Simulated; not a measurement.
Reactions of CH₄AlFSe (`C[Se][AlH][F]`).

Gas-phase electronic energies from the program, PBE0-D4/def2-TZVP geometries. CBS: MP2 limit from def2 TZ/QZ plus the TZ coupled-cluster correction, frozen cores. This one scheme is used for every species. Functionals use def2-TZVPP. Elements past krypton have def2 core potentials. For Ga, Ge, Se, Zr outer-core shells are correlated without core-valence functions, which leaves a few kJ/mol of doubt a bond. Scalar relativity is left out up to krypton. One conformer a species, not always the lowest.

```tsv
reaction	CCSD(T)/CBS(def2) (kcal/mol)
`C[Se][AlH][F]` + `[CH3][GaH2]` → `[CH3][GaH][Se]C` + `[F][AlH2]`	?
`C[Se][AlH][F]` + `F[Si]1(Cl)C[SiH2]1` → `C[Se][Al]([F])[F]` + `Cl[SiH]1C[SiH2]1`	-12.9
`C[Se][AlH][F]` + CH₃NH₂ → `C[NH][AlH][F]` + `C[SeH]`	5.5
`C[Se][AlH][F]` + `NCBO` → `O[BH][AlH][F]` + `C[Se]CN`	?
`C[Se][AlH][F]` + `C[SiH2][GeH2][F]` → `C[Se][GeH2][F]` + `C[SiH2][AlH][F]`	16.5
`C[Se][AlH][F]` + H₂S → `[F][AlH][SH]` + `C[SeH]`	0.6
`C[Se][AlH][F]` + `[CH3][Ge]([F])([F])[Cl]` → `[F][AlH][F]` + `C[Se][Ge]([CH3])([F])[Cl]`	-15.9
`C[Se][AlH][F]` + `[SiH3][SiH2][SiH3]` → `C[Se][AlH2]` + `F[SiH]([SiH3])[SiH3]`	?
`C[Se][AlH][F]` + `C[NH][Zr]([OH])([OH])[OH]` → `C[Se][Zr]([OH])([OH])[OH]` + `C[NH][AlH][F]`	-4.8
`C[Se][AlH][F]` + `O[SiH](S)Cl` → `CO[SiH](S)Cl` + `[F][AlH][SeH]`	11.0
```

(1) Fill in the missing values. (Best estimate.)

Largest T1 diagnostic: 0.016, for `C[NH][Zr]([OH])([OH])[OH]`.

Results:

(1) The program gave: `C[Se][AlH][F]` + `[CH3][GaH2]` → `[CH3][GaH][Se]C` + `[F][AlH2]`: -0.4 kcal/mol; `C[Se][AlH][F]` + `NCBO` → `O[BH][AlH][F]` + `C[Se]CN`: +47.6 kcal/mol; `C[Se][AlH][F]` + `[SiH3][SiH2][SiH3]` → `C[Se][AlH2]` + `F[SiH]([SiH3])[SiH3]`: +18.5 kcal/mol.

Wall times of runs on species here (3 to 13 atoms): PBE0-D4/def2-TZVPP single point (29 runs), 0.25 to 8.5 s each on 2 to 8 threads, plus one NVIDIA H100 GPU for 2 of the runs; PBE0-D4/def2-TZVP vibrational analysis (26 runs), 2.9 s to 3.6 min each on 2 to 8 threads, plus one NVIDIA H100 GPU for 2 of the runs. They ran on various AMD EPYC, Arm Neoverse and Intel Xeon processors (where recorded). Some hosts and some GPUs were shared, so the times are rough. The program was a development build.
